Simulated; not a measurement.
Species: Mc. Configuration: [Rn] 5f14 6d10 7s2 7p3 (a chosen configuration; the ground configuration is not known). Method: Dirac Kohn-Sham, PBE, spin-unpolarised, spherical densities, point nucleus; open shells fill j = l - 1/2 first; computed with a radial shooting solver on a logarithmic mesh with Libxc functionals.

Unscreened Slater integrals over Kohn-Sham orbitals (cm^-1). Large and small components are both included.

| integral | value |
|---|---|
| F0(7p3/2,7p3/2) | 51657 |
| F2(7p3/2,7p3/2) | 26874 |
| F0(7p3/2,7p1/2) | 60473 |
| G2(7p3/2,7p1/2) | 24580 |
| F0(7p3/2,7s1/2) | 63432 |
| G1(7p3/2,7s1/2) | 22431 |
| F0(7p3/2,6d5/2) | 65781 |
| F2(7p3/2,6d5/2) | 18953 |
| G1(7p3/2,6d5/2) | 7425.3 |
| G3(7p3/2,6d5/2) | 5952.7 |
| F0(7p1/2,7p1/2) | 77684 |
| F0(7p1/2,7s1/2) | 85124 |
| G1(7p1/2,7s1/2) | 55743 |
| F0(7p1/2,6d5/2) | 92298 |
| G3(7p1/2,6d5/2) | 20883 |
| F0(7s1/2,7s1/2) | 95617 |
| F0(7s1/2,6d5/2) | 107230 |
| G2(7s1/2,6d5/2) | 38847 |
| F0(6d5/2,6d5/2) | 129340 |
| F2(6d5/2,6d5/2) | 68955 |
| F4(6d5/2,6d5/2) | 46422 |

Cost: the run behind this took 0.26 s of wall time on one thread (processor not recorded).
